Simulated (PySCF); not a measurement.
Chain-length series, silicon-germanium chain methyl/methyl (end groups after the name). All species are isolated molecules in the gas phase. One relaxed conformer stands for each flexible species; it need not be the lowest. Strings in code marks are SMILES.

The HOMO–LUMO gap from two functionals at the same geometries (B3LYP-D3(BJ)/def2-SVP), both in PySCF: PBE-D3(BJ)/def2-TZVP and ωB97X-D3(BJ)/def2-TZVP. 

```csv
species,PBE-D3(BJ)/def2-TZVP (eV),ωB97X-D3(BJ)/def2-TZVP (eV)
n = 1 (`C[SiH2][GeH2][CH3]` (C–Si–Ge–C torsion 179°)),5.93,11.93
n = 2 (`[CH3][GeH2][SiH2][GeH2][SiH2]C`),5.24,11.07
n = 3 (`C[SiH2][GeH2][SiH2][GeH2][SiH2][GeH2][CH3]`),4.59,10.22
n = 4 (`C[SiH2][GeH2][SiH2][GeH2][SiH2][GeH2][SiH2][GeH2][CH3]`),4.23,9.74
```

Over these rows, drawn at random from the members with no instability flagged (it was tested for open shells, ions and some series alone), PBE minus ωB97X-D3(BJ): mean -5.75 eV, from -6.01 eV to -5.52 eV.
